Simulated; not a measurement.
Problem. Species: the plutonium ion Pu+. Configuration: [Rn] 5f6 7s1. Method: Dirac Kohn-Sham, exchange-only B88, spin-unpolarised, spherical densities, finite nucleus; open shells fill j = l - 1/2 first; Fermi nuclear charge, rms radius 5.8948 fm; computed with a radial shooting solver on a logarithmic mesh with Libxc functionals.

Spin-orbit splittings of the eigenvalues, e(l+1/2) - e(l-1/2), with zeta = 2 splitting/(2l+1) and mean radii in bohr:

shell  occ.  splitting (eV)  zeta (eV)  <r> j=l-1/2  <r> j=l+1/2
2p        6               ?          ?      0.04412      0.05463
3p        6           987.5      658.3       0.1336       0.1525
3d       10           198.0      79.21       0.1313       0.1369
4p        6           260.3      173.5       0.3070       0.3440
4d       10           47.55      19.02       0.3398       0.3508
4f       14           12.62      3.606       0.3380       0.3433
5p        6           63.21      42.14       0.6641       0.7439
5d       10           9.385      3.754       0.8289       0.8572
5f        6          0.9940     0.2840        1.418        1.485
6p        6           9.786      6.524        1.598        1.860

Estimate the 2p splitting.

Solution. 4262 eV (zeta = 2841 eV).

Cost: the run behind this took 0.26 s on one thread of Arm Neoverse N1. The host was shared, so the time is rough.
